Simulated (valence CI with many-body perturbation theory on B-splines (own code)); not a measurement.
Mt VII: electric-dipole lines

Method: configuration interaction combined with many-body perturbation theory (CI+MBPT): three valence electrons over a frozen Dirac-Fock core [Rn] 5f14, a basis of 7 s, 7 p, 8 d, 6 f, 4 g, 1 h functions for each j, with the one-electron correlation potential Σ1 (screened to all orders), the two-electron term Σ2, the three-electron term Σ3, Breit, model QED; selected single and double excitations, second order for the rest (own B-spline code, finite nucleus).

No measured spectrum was set against this ion. As an estimate, terms of the open shell hold to 2 to 4 % of their energy, and close levels can change places; different configurations can be misplaced against each other by 1,000 to 8,000 cm⁻¹. The list stops below the first excitations out of the core. The start configuration was taken from a lighter ion of the sequence.

Lines 101 to 150 of 562 in falling wavelength, among levels below 260180 cm⁻¹, chosen from the strongest by gf and those to the six lowest levels. Wavelengths and rates use the calculated energies, so an error of 2000 cm⁻¹ moves a line at 90.02 nm by 1.8 % and its rate by three times that or more. Electric multipoles are in the length gauge, E1 and E2 with the static RPA response of the core. Weak lines are less certain than strong ones. Lines between different terms over intervals too small for the method are left out, as are lines whose strength nearly cancels. Where a level lies close to another of its J and parity, the split of strength between their lines is uncertain. The highest levels of a list are the least certain.

Levels are named by their leading jj configuration (3d3/2^4 stands for four electrons in 3d with j = 3/2), which in mixed levels can hold well under half, so a name can repeat and another be missing. Letters in brackets count levels of one name in rising energy.

```tsv
λ vac (nm)	Upper	Lower	A (s⁻¹)	S (a.u.)
90.02	(6d3/2 6d5/2 7p1/2) J=9/2	(6d5/2^3) J=9/2	5.23e+07	1.88e-01
89.67	(6d3/2^2 7p3/2) J=3/2 [a]	(6d3/2 6d5/2 7s) J=5/2 [b]	7.77e+07	1.11e-01
89.42	(6d3/2 6d5/2 7p1/2) J=7/2 [a]	(6d3/2 6d5/2^2) J=7/2 [b]	3.53e+07	9.96e-02
89.22	(6d3/2 6d5/2 7p1/2) J=1/2	(6d3/2 6d5/2^2) J=3/2 [b]	6.81e+07	4.77e-02
88.72	(6d3/2 6d5/2 7p1/2) J=5/2 [a]	(6d3/2 6d5/2^2) J=7/2 [b]	3.45e+07	7.14e-02
88.54	(6d3/2^2 7p3/2) J=5/2	(6d3/2 6d5/2 7s) J=5/2 [b]	3.01e+07	6.18e-02
88.09	(6d3/2 6d5/2 7p3/2) J=5/2 [b]	(6d5/2^2 7s) J=3/2	1.89e+08	3.82e-01
87.80	(6d3/2 6d5/2 7p3/2) J=5/2 [a]	(6d5/2^2 7s) J=5/2	4.88e+07	9.78e-02
87.78	(6d3/2 6d5/2 7p1/2) J=5/2 [b]	(6d3/2^2 7s) J=5/2	2.15e+07	4.31e-02
87.72	(6d3/2^2 7p3/2) J=7/2	(6d3/2 6d5/2 7s) J=5/2 [b]	5.46e+07	1.45e-01
87.61	(6d5/2^2 7p1/2) J=5/2	(6d3/2 6d5/2 7s) J=3/2 [a]	2.51e+07	5.00e-02
87.13	(6d3/2 6d5/2 7p1/2) J=7/2 [b]	(6d5/2^3) J=9/2	3.07e+07	8.01e-02
86.34	(6d3/2 7s 7p1/2) J=3/2 [b]	(6d3/2 6d5/2 7s) J=1/2	5.72e+07	7.26e-02
86.24	(6d3/2^2 7p1/2) J=1/2	(6d3/2 6d5/2^2) J=1/2	1.11e+08	7.01e-02
86.17	(6d3/2 6d5/2 7p3/2) J=7/2 [b]	(6d5/2^2 7s) J=7/2	1.81e+07	4.58e-02
85.75	(6d3/2 6d5/2 7p1/2) J=7/2 [a]	(6d3/2 6d5/2^2) J=5/2 [a]	2.36e+07	5.87e-02
85.72	(6d5/2^2 7p1/2) J=3/2	(6d3/2 6d5/2 7s) J=5/2 [a]	5.32e+07	6.61e-02
85.56	(6d3/2 6d5/2 7p1/2) J=7/2 [b]	(6d3/2^2 7s) J=5/2	1.72e+07	4.26e-02
84.11	(6d3/2 6d5/2 7p3/2) J=7/2 [b]	(6d5/2^2 7s) J=5/2	3.43e+07	8.06e-02
83.86	(6d5/2^2 7p1/2) J=7/2	(6d3/2 6d5/2 7s) J=7/2 [a]	4.93e+07	1.15e-01
82.94	(6d3/2^2 7p1/2) J=5/2	(6d3/2^2 6d5/2) J=7/2	7.93e+06	1.34e-02
82.69	(6d3/2 6d5/2 7p1/2) J=5/2 [b]	(6d3/2^2 7s) J=3/2	9.99e+07	1.67e-01
82.55	(6d3/2 6d5/2 7p3/2) J=9/2 [b]	(6d5/2^2 7s) J=7/2	4.06e+07	1.13e-01
82.42	(6d3/2 7s 7p1/2) J=5/2	(6d3/2 6d5/2 7s) J=7/2 [b]	8.46e+07	1.40e-01
82.37	(6d5/2^2 7p1/2) J=9/2	(6d3/2 6d5/2 7s) J=7/2 [a]	1.37e+08	3.78e-01
82.24	(6d3/2^2 7p3/2) J=3/2 [b]	(6d3/2 6d5/2 7s) J=1/2	1.07e+08	1.18e-01
81.84	(6d3/2 6d5/2 7p1/2) J=9/2	(6d3/2 6d5/2^2) J=7/2 [b]	7.41e+07	2.01e-01
81.35	(6d3/2^2 7p1/2) J=5/2	(6d3/2^2 6d5/2) J=3/2	3.00e+07	4.78e-02
81.31	(6d3/2^2 7p3/2) J=7/2	(6d3/2 6d5/2 7s) J=5/2 [a]	2.24e+08	4.75e-01
80.99	(6d3/2 6d5/2 7p1/2) J=3/2 [a]	(6d3/2 6d5/2^2) J=5/2 [a]	8.12e+07	8.51e-02
80.81	(6d3/2 6d5/2 7p3/2) J=5/2 [b]	(6d5/2^2 7s) J=5/2	4.10e+07	6.41e-02
80.30	(6d3/2^2 7p3/2) J=5/2	(6d5/2^3) J=5/2	5.08e+07	7.79e-02
79.62	(6d3/2^2 7p3/2) J=7/2	(6d5/2^3) J=5/2	2.10e+07	4.19e-02
79.44	(6d3/2 6d5/2 7p1/2) J=7/2 [b]	(6d3/2 6d5/2^2) J=7/2 [b]	5.10e+07	1.01e-01
79.07	(6d3/2 6d5/2 7p3/2) J=5/2 [d]	(6d5/2^2 7s) J=7/2	3.25e+08	4.76e-01
78.78	(6d3/2 7s 7p1/2) J=3/2 [b]	(6d3/2 6d5/2 7s) J=5/2 [b]	9.50e+07	9.17e-02
78.74	(6d5/2^2 7p1/2) J=3/2	(6d3/2^2 7s) J=1/2	5.03e+07	4.85e-02
78.58	(6d5/2^2 7p1/2) J=1/2	(6d3/2 6d5/2 7s) J=3/2 [b]	1.59e+08	7.63e-02
78.30	(6d3/2 6d5/2 7p1/2) J=5/2 [b]	(6d3/2 6d5/2^2) J=5/2 [a]	8.87e+07	1.26e-01
78.28	(6d5/2 7s 7p1/2) J=7/2	(6d5/2^2 7s) J=7/2	1.54e+08	2.92e-01
78.27	(6d3/2 6d5/2 7p3/2) J=5/2 [c]	(6d5/2^2 7s) J=5/2	5.03e+07	7.15e-02
78.25	(6d3/2 6d5/2 7p3/2) J=3/2 [a]	(6d3/2 6d5/2 7s) J=1/2	5.55e+07	5.25e-02
78.08	(6d3/2^2 7p1/2) J=5/2	(6d3/2^2 6d5/2) J=5/2 [a]	3.20e+06	4.51e-03
78.06	(6d3/2 6d5/2 7p1/2) J=9/2	(6d3/2 6d5/2^2) J=11/2	4.77e+07	1.12e-01
77.98	(6d3/2 6d5/2 7p3/2) J=3/2 [c]	(6d5/2^2 7s) J=5/2	9.64e+07	9.03e-02
77.96	(6d3/2^2 7p1/2) J=3/2	(6d3/2^2 6d5/2) J=1/2	2.39e+07	2.24e-02
77.52	(6d3/2^2 7p3/2) J=7/2	(6d3/2 6d5/2 7s) J=7/2 [a]	7.33e+07	1.35e-01
77.38	(6d3/2 6d5/2 7p1/2) J=7/2 [a]	(6d3/2 6d5/2^2) J=7/2 [a]	2.47e+07	4.52e-02
77.20	(6d3/2 6d5/2 7p3/2) J=7/2 [c]	(6d5/2^2 7s) J=9/2	4.31e+07	7.83e-02
77.16	(6d3/2 6d5/2 7p3/2) J=9/2 [b]	(6d5/2^2 7s) J=9/2	2.65e+08	6.00e-01
```

The run behind this took 98 s (wall time) on one thread of Arm Neoverse V1. The host was shared with other jobs, which can slow a run.
